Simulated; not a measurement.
A set of 12 reactions (group exchange), with CCSD(T)/CBS values in kJ/mol:

```json
{"reaction": "`[CH3][SnH2][C]#N` + `C[SiH](O)O` → `CC[SiH](O)O` + `N#[C][SnH3]`", "ΔE": "49.8"}
{"reaction": "`[AlH2][NH][SiH2]Cl` + `CC1C=COC1` → `[AlH2][CH]1C=COC1` + `CN[SiH2]Cl`", "ΔE": "157.0"}
{"reaction": "`[AlH2][InH][Cl]` + `O=C/C=C\\O` → `[OH][InH][Cl]` + `O=C/C=[CH]/[AlH2]`", "ΔE": "-10.1"}
{"reaction": "`BCN[SiH3]` + `OC=[Se]` → `BC(O)=[Se]` + `CN[SiH3]`", "ΔE": "-47.2"}
{"reaction": "`C[Si](Cl)(Cl)I` + `CCCCl` → `Cl[Si](Cl)(Cl)I` + `CCCC`", "ΔE": "-85.1"}
{"reaction": "`[NH2][GeH2][SiH2]Cl` + `CC(C)C` → `Cl[SiH2][GeH3]` + `CC(C)CN`", "ΔE": "66.7"}
{"reaction": "`OC[SiH2][SiH3]` + `C=C=CC` → `C=C=C[SiH2][SiH3]` + `CCO`", "ΔE": "-37.5"}
{"reaction": "`C#C[O][SnH2][NH2]` + `N=CC[SiH3]` → `[NH2][SnH2][CH2][SiH3]` + `C#COC=N`", "ΔE": "66.7"}
{"reaction": "`B[SiH](F)Cl` + `NBBr` → `B[SiH](Cl)BN` + `FBr`", "ΔE": "469.1"}
{"reaction": "`S=C[SiH2][SnH3]` + SiH₄ → `[SiH3][SiH2][SnH3]` + `C=S`", "ΔE": "-8.1"}
{"reaction": "`N#C[Si](F)(F)F` + `CCCCS` → `F[Si](F)(F)CS` + `CCCC#N`", "ΔE": "-6.6"}
{"reaction": "`O=CC[SiH3]` + `C=C[SiH](F)F` → `F[SiH](F)/C=C\\[SiH3]` + `CC=O`", "ΔE": "5.2"}
```

Isolated molecules relaxed with PBE0-D4/def2-TZVP; ΔE leaves out vibrations. CBS: MP2 limit from def2 TZ/QZ plus the TZ coupled-cluster correction, frozen cores. This one scheme is used for every species. Double bonds are as drawn, so ΔE can hold a change between cis and trans. DFT in def2-TZVPP. B3LYP here is the variant with VWN-RPA as its local correlation; programs differ in this. Elements past krypton have def2 core potentials. For Br, Ge, I, In, Se, Sn outer-core shells are correlated without core-valence functions, which leaves a few kJ/mol of doubt a bond. Scalar relativity is left out up to krypton. Each species was taken in one conformer, which may not be the lowest. Close contacts that the SMILES don't draw, and that count in the energies: Se···B 2.31 Å in `BC(O)=[Se]`.

Question: Give the mean, mean absolute and largest difference (level minus CCSD(T)/CBS, kJ/mol) for: r2SCAN-D4, B3LYP-D4, ωB97X-V, B2PLYP, r2SCAN, PBE0, B3LYP, MP2/def2-TZVPP, CCSD/def2-TZVPP, CCSD(T)/def2-TZVPP, HF/def2-QZVPP, MP2/def2-QZVPP, HF/CBS(def2), CCSD/CBS(def2). (Estimate.)

Answer: Computed: 
```tsv
level	mean	mean absolute	largest
r2SCAN-D4	-1.6	7.4	33.4
B3LYP-D4	-1.3	6.9	24.5
ωB97X-V	-1.7	5.8	16.3
B2PLYP	0.9	2.9	13.2
r2SCAN	-1.4	7.3	33.6
PBE0	-2.9	10.3	40.5
B3LYP	0.2	6.2	24.8
MP2/def2-TZVPP	1.9	4.6	22.2
CCSD/def2-TZVPP	0.6	2.2	-6.0
CCSD(T)/def2-TZVPP	-0.6	1.9	-5.1
HF/def2-QZVPP	6.8	11.2	33.8
MP2/def2-QZVPP	2.2	4.7	22.7
HF/CBS(def2)	6.9	11.2	33.4
CCSD/CBS(def2)	1.2	2.4	6.9
```

The largest T1 diagnostic in the set is 0.019, for `BC(O)=[Se]` (customary mark 0.02).

CCSD(T)/CBS is a level of theory with its own doubt, and the functionals carry their triple-zeta basis error, so these figures describe this set and don't rank the functionals.

Wall times of runs on species here (2 to 16 atoms): PBE0-D4/def2-TZVPP single point (48 runs), 0.45 to 5.5 s each on 2 to 4 threads, plus one NVIDIA H100 GPU for one of the runs; r2SCAN-D4/def2-TZVPP single point (48 runs), 0.9 to 8 s each on 2 to 4 threads, plus one NVIDIA H100 GPU for one of the runs; wB97X-V/def2-TZVPP single point (48 runs), 1.1 to 13 s each on 2 to 4 threads, plus one NVIDIA H100 GPU for one of the runs; MP2/def2-QZVPP single point (44 runs), 3.5 to 45 s each on 2 to 4 threads, plus one NVIDIA H100 GPU for 2 of the runs; PBE0-D4/def2-TZVP relaxation (48 runs), 2 s to 3.1 min each on 2 to 4 threads, plus one NVIDIA H100 GPU for one of the runs; PBE0-D4/def2-TZVP vibrational analysis (38 runs), 7 s to 5.3 min each on 2 to 4 threads. They ran on various AMD EPYC, Arm Neoverse and Intel Xeon processors (where recorded). Some hosts and some GPUs were shared, and the program was a development build.
